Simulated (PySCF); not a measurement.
C₆H₆F₅ (charge +1).
Numbering: `[CH3:1][CH+:2]/[CH:3]=[CH:4]\[C:5]([F:6])([F:7])[C:8]([F:9])([F:10])[F:11]` (hydrogens: H12, H13, H14 on C1; H15 on C2; H16 on C3; H17 on C4)

The same species was optimised twice, with GFN2-xTB and with PBE0-D3(BJ)/def2-SVP (PySCF), and the same property calculations (PySCF, gas phase) were run on both structures.

```tsv
coordinate	GFN2-xTB	PBE0-D3(BJ)/def2-SVP	change
C5–C8 (Å)	1.593	1.560	-0.033
C4–C5 (Å)	1.493	1.510	+0.017
C1–C2 (Å)	1.425	1.442	+0.017
C8–F11 (Å)	1.340	1.332	-0.008
C5–F7 (Å)	1.350	1.343	-0.007
C5–F6 (Å)	1.336	1.329	-0.007
C3=C4 (Å)	1.361	1.368	+0.007
C8–F10 (Å)	1.309	1.305	-0.004
C8–F9 (Å)	1.321	1.323	+0.002
C2–C3 (Å)	1.408	1.409	+0.001
C4–C5–F6 (°)	111.8	108.7	-3.1
C2–C3–C4 (°)	126.0	123.4	-2.6
C4–C5–F7 (°)	114.0	111.9	-2.1
C4–C5–C8 (°)	108.4	110.3	+1.9
F7–C5–C8 (°)	106.4	107.9	+1.5
F6–C5–F7 (°)	107.6	109.1	+1.5
C5–C8–F9 (°)	110.4	109.0	-1.4
C5–C8–F10 (°)	111.2	110.1	-1.1
C1–C2–C3–C4 (°)	177	178	+1
C3–C4–C5–F6 (°)	158	153	-5
C4–C5–C8–F9 (°)	-56	-50	+6
```

Rotational constants: A = 1743, B = 772.7, C = 699.5 MHz (GFN2-xTB) against A = 1783, B = 760.8, C = 695.9 MHz (PBE0-D3(BJ)/def2-SVP). Point groups within 0.08 Å: C1 and C1.

On the GFN2-xTB structure: HOMO (eV) -14.59 [PBE0/pcSseg-1]; LUMO (eV) -9.77 [PBE0/pcSseg-1]; GIAO shielding of C1 (ppm) 138.8 [PBE0/pcSseg-1]; GIAO shielding of C2 (ppm) -75.5 [PBE0/pcSseg-1]; GIAO shielding of C3 (ppm) 37.5 [PBE0/pcSseg-1]; GIAO shielding of C4 (ppm) -20.7 [PBE0/pcSseg-1]; GIAO shielding of C5 (ppm) 65.4 [PBE0/pcSseg-1]; GIAO shielding of F6/F7 (mean) (ppm) 295.8 [PBE0/pcSseg-1]; GIAO shielding of C8 (ppm) 60.2 [PBE0/pcSseg-1]; GIAO shielding of F9/F10/F11 (mean) (ppm) 258.7 [PBE0/pcSseg-1].

Question: What do these properties become on the PBE0-D3(BJ)/def2-SVP structure?

Answer: 
| property | level | on GFN2-xTB | on PBE0-D3(BJ)/def2-SVP | change |
| --- | --- | --- | --- | --- |
| HOMO (eV) | PBE0/pcSseg-1 | -14.59 | -14.70 | -0.11 |
| LUMO (eV) | PBE0/pcSseg-1 | -9.77 | -9.72 | +0.05 |
| energy, GFN2-xTB geometry as zero (kcal/mol) | PBE0/pcSseg-1 | 0.0 | -1.5 | -1.5 |
| GIAO shielding of C1 (ppm) | PBE0/pcSseg-1 | 138.8 | 137.6 | -1.2 |
| GIAO shielding of C2 (ppm) | PBE0/pcSseg-1 | -75.5 | -78.3 | -2.8 |
| GIAO shielding of C3 (ppm) | PBE0/pcSseg-1 | 37.5 | 35.8 | -1.7 |
| GIAO shielding of C4 (ppm) | PBE0/pcSseg-1 | -20.7 | -27.8 | -7.1 |
| GIAO shielding of C5 (ppm) | PBE0/pcSseg-1 | 65.4 | 67.9 | +2.5 |
| GIAO shielding of F6/F7 (mean) (ppm) | PBE0/pcSseg-1 | 295.8 | 297.0 | +1.2 |
| GIAO shielding of C8 (ppm) | PBE0/pcSseg-1 | 60.2 | 61.8 | +1.6 |
| GIAO shielding of F9/F10/F11 (mean) (ppm) | PBE0/pcSseg-1 | 258.7 | 263.6 | +4.9 |

The heavy atoms differ by 0.082 Å rms after alignment. Among bonds between heavy atoms C5–C8 changes most (-0.033 Å). Changes are differences of the printed values. Neither structure is proved a minimum here. Isolated species at its PBE0-D3(BJ)/def2-SVP geometry (one conformer only).

Shape of the structure used: `[CH3:1][CH+:2]/[CH:3]=[CH:4]\[C:5]([F:6])([F:7])[C:8]([F:9])([F:10])[F:11]`: C1–C2–C3–C4 178°, C3–C4–C5–F6 153°, C4–C5–C8–F9 -50°.

Wall time of the runs with 17 atoms in the input: PBE0/pcSseg-1 NMR shielding (2 runs), 33 to 42 s each on 1 to 2 threads; PBE0-D3(BJ)/def2-SVP geometry optimisation, 1.9 min on 2 threads. They ran on Intel Xeon Platinum 8488C (where recorded). The times give a sense of scale, and aren't a controlled comparison. Some hosts were shared with other jobs.
